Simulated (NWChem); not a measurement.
```csv
,SMILES,formula,geometry optimised at
A,Cl[Si@@H](F)C(F)F,CH2ClF3Si,PBE0/def2-SVP
B,Cl[Si@H](F)OC=O,CH2ClFO2Si,PBE0/def2-SVP
C,Oc1ccoc1,C4H4O2,PBE0/def2-SVP
D,[Si](Cl)(Cl)(C#C)Cl,C2HCl3Si,PBE0/def2-SVP
```

Task: Rank by dipole moment, lowest first, as NWChem gives it at Hartree-Fock/pcseg-1. Flexible species stand in one conformer each, which need not be the lowest.

Result: B (1.65 D), C (2.36 D), D (2.68 D), A (2.97 D)
